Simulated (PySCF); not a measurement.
# [Ce(COT)2]− at several levels of theory

Computed with PySCF 2.14.0 (density fitting, no spin-orbit coupling) at the geometry relaxed with PBE0:

```xyz
33
[Ce(COT)2]− (singlet in the valence; each metal's 4f electrons, 1 of them, lie in its core potential, out of spins and levels)
Ce    0.0000    0.0000    0.0000
C     1.7841    0.4795    2.1095
C     0.9225    1.6006    2.1095
C    -0.4795    1.7841    2.1095
C    -1.6006    0.9225    2.1095
C    -1.7841   -0.4795    2.1095
C    -0.9225   -1.6006    2.1095
C     0.4795   -1.7841    2.1095
C     1.6006   -0.9225    2.1095
H     2.8388    0.7630    2.0299
H     1.4678    2.5468    2.0299
H    -0.7630    2.8388    2.0299
H    -2.5468    1.4678    2.0299
H    -2.8388   -0.7630    2.0299
H    -1.4678   -2.5468    2.0299
H     0.7630   -2.8388    2.0299
H     2.5468   -1.4678    2.0299
C     1.7841   -0.4795   -2.1095
C     0.9225   -1.6006   -2.1095
C    -0.4795   -1.7841   -2.1095
C    -1.6006   -0.9225   -2.1095
C    -1.7841    0.4795   -2.1095
C    -0.9225    1.6006   -2.1095
C     0.4795    1.7841   -2.1095
C     1.6006    0.9225   -2.1095
H     2.8388   -0.7630   -2.0299
H     1.4678   -2.5468   -2.0299
H    -0.7630   -2.8388   -2.0299
H    -2.5468   -1.4678   -2.0299
H    -2.8388    0.7630   -2.0299
H    -1.4678    2.5468   -2.0299
H     0.7630    2.8388   -2.0299
H     2.5468    1.4678   -2.0299
```

```
 level                                              basis    state  HOMO (eV)  gap (eV)  charge on Ce1 (e)  population of f-type functions on Ce1 (polarisation alone where 4f lies in the core)  dipole about the centre of mass (D)  largest force component (eV/Å)
  PBE0  Ce lcecp-1-SVP with ECP47, C def2-SVP, H def2-SVP  singlet      -1.08      4.04               0.71                                                                                  0.07                                 0.00                            0.00
revPBE                                           the same  singlet      -0.24      2.50               0.49                                                                                  0.07                                 0.00                            0.30
```

In the lcecp rows the 4f levels are missing from HOMO and gap, and the state counts the valence alone.

Charges are Mulliken's, which hang on the basis. The relaxation used the grid (50, 194), these runs (75, 302) or, all-electron (x2c bases, spin-free X2C Hamiltonian), (99, 590).

Q: A further run in the first row's basis gives HOMO (eV) -0.07, gap (eV) 2.41, charge on Ce1 (e) 0.21, population of f-type functions on Ce1 (polarisation alone where 4f lies in the core) 0.07, dipole about the centre of mass (D) 0.00, largest force component (eV/Å) 0.27. Which level was it?
A. BLYP
B. TPSS
C. r2SCAN

A: A. The others give HOMO -0.46 eV (r2SCAN); -0.26 eV (TPSS).

In the first row's basis the gap widens with exact exchange: 2.4 to 2.7 eV for BLYP, TPSS, revPBE, r2SCAN (none); 4.0 eV for PBE0 (a fixed share).

An lcecp potential fixes the number of 4f electrons, so in runs with it no electron can move into or out of that shell.

Time and hardware: 5 timed runs behind this (inputs of 33 atoms) took 38 to 62 s of wall time each (median 45 s), on 8 threads of Arm Neoverse V1. The hosts were shared with other jobs.
